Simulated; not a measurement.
Neutral moscovium, 115 electrons, occupied as [Rn] 5f14 6d10 7s2 7p2 7d1 (a chosen configuration; the ground configuration is not known).

All-electron calculation, Dirac Kohn-Sham, PBEsol, spin-unpolarised, spherical densities, finite nucleus; open shells fill j = l - 1/2 first; Fermi nuclear charge, rms radius 6.1 fm (estimated from 0.836 A^(1/3) + 0.57 fm). Program: a radial shooting solver on a logarithmic mesh with Libxc functionals.

Energy parts (hartree):
part                        energy
total                  -50968.3192
kinetic                 75126.7130
electron-nucleus      -143330.3484
Hartree                 17966.7556
exchange-correlation     -731.4394

Orbitals (lengths in bohr, moments of r in powers of bohr; <r^-3> diverges for s and p1/2; r(max) is where P^2 peaks; r(90%) holds 90 % of the orbital's charge):
| orbital | occ. | eigenvalue (hartree) | <r^-3> | r(max) | r(90%) | <r^4> | small-component weight |
|---|---|---|---|---|---|---|---|
| 1s1/2 | 2 | -7564.177 | - | 0.004894 | 0.0179 | 5.255e-08 | 2.20e-01 |
| 2s1/2 | 2 | -1557.744 | - | 0.03283 | 0.0621 | 6.159e-06 | 5.48e-02 |
| 2p1/2 | 2 | -1523.245 | - | 0.02089 | 0.0519 | 3.122e-06 | 5.58e-02 |
| 2p3/2 | 4 | -1058.678 | 82220 | 0.03349 | 0.0706 | 0.00001039 | 4.11e-02 |
| 3s1/2 | 2 | -420.1876 | - | 0.09508 | 0.152 | 0.0002240 | 1.93e-02 |
| 3p1/2 | 2 | -402.1797 | - | 0.08600 | 0.144 | 0.0001778 | 1.95e-02 |
| 3p3/2 | 4 | -289.3339 | 22650 | 0.1103 | 0.178 | 0.0004217 | 1.51e-02 |
| 3d3/2 | 4 | -260.0222 | 4113 | 0.08315 | 0.157 | 0.0002519 | 1.50e-02 |
| 3d5/2 | 6 | -241.4360 | 2667 | 0.08899 | 0.166 | 0.0003114 | 1.41e-02 |
| 4s1/2 | 2 | -121.8005 | - | 0.2109 | 0.314 | 0.004194 | 7.58e-03 |
| 4p1/2 | 2 | -112.7228 | - | 0.2047 | 0.310 | 0.003985 | 7.54e-03 |
| 4p3/2 | 4 | -80.28362 | 6726 | 0.2489 | 0.373 | 0.008329 | 5.85e-03 |
| 4d3/2 | 4 | -65.94078 | 1202 | 0.2349 | 0.368 | 0.007801 | 5.61e-03 |
| 4d5/2 | 6 | -60.86515 | 749.1 | 0.2460 | 0.384 | 0.009263 | 5.28e-03 |
| 4f5/2 | 6 | -42.07781 | 205.7 | 0.2002 | 0.365 | 0.007406 | 4.92e-03 |
| 4f7/2 | 8 | -40.57105 | 185.1 | 0.2049 | 0.372 | 0.008019 | 4.78e-03 |
| 5s1/2 | 2 | -32.61595 | - | 0.4187 | 0.605 | 0.05950 | 2.92e-03 |
| 5p1/2 | 2 | -28.45865 | - | 0.4209 | 0.617 | 0.06390 | 2.82e-03 |
| 5p3/2 | 4 | -18.97533 | 1960 | 0.5031 | 0.739 | 0.1317 | 2.13e-03 |
| 5d3/2 | 4 | -12.86517 | 319.5 | 0.5175 | 0.790 | 0.1695 | 1.88e-03 |
| 5d5/2 | 6 | -11.54983 | 194.8 | 0.5400 | 0.825 | 0.2026 | 1.75e-03 |
| 6s1/2 | 2 | -6.48046 | - | 0.8204 | 1.21 | 0.9655 | 9.10e-04 |
| 6p1/2 | 2 | -4.91447 | - | 0.8551 | 1.29 | 1.239 | 8.16e-04 |
| 5f5/2 | 6 | -4.27760 | 41.15 | 0.5728 | 0.973 | 0.3890 | 1.32e-03 |
| 5f7/2 | 8 | -3.98578 | 36.41 | 0.5848 | 0.996 | 0.4282 | 1.27e-03 |
| 6p3/2 | 4 | -2.80103 | 409.3 | 1.045 | 1.62 | 3.013 | 5.41e-04 |
| 6d3/2 | 4 | -0.97150 | 45.69 | 1.218 | 2.10 | 8.554 | 3.43e-04 |
| 6d5/2 | 6 | -0.79093 | 25.99 | 1.290 | 2.26 | 11.59 | 2.98e-04 |
| 7s1/2 | 2 | -0.75197 | - | 1.821 | 2.97 | 33.89 | 1.63e-04 |
| 7p1/2 | 2 | -0.39849 | - | 2.085 | 3.62 | 74.96 | 1.10e-04 |
| 7p3/2 | 0 | -0.19235 | 33.80 | 2.794 | 5.13 | 306.6 | 5.43e-05 |
| 7d3/2 | 1 | -0.02577 | 0.2699 | 8.670 | 14.6 | 18970 | 3.80e-06 |
| 7d5/2 | 0 | -0.02471 | 0.1583 | 8.980 | 14.9 | 20920 | 3.43e-06 |

The highest occupied level is 7d3/2 at -0.701 eV. The configuration is held as typed, so some empty levels lie below it. The density falls to 0.001 e/bohr^3 at r = 4.21 bohr. Summed over all electrons, <r^2> = 181.0 bohr^2, which gives a Langevin (diamagnetic) susceptibility term of -143 x 10^-6 cm^3/mol. The electron density at the nucleus is 4.603e+07 e/bohr^3.

Time and hardware: the run behind this needed 0.33 s (wall time) on one thread (processor not recorded).
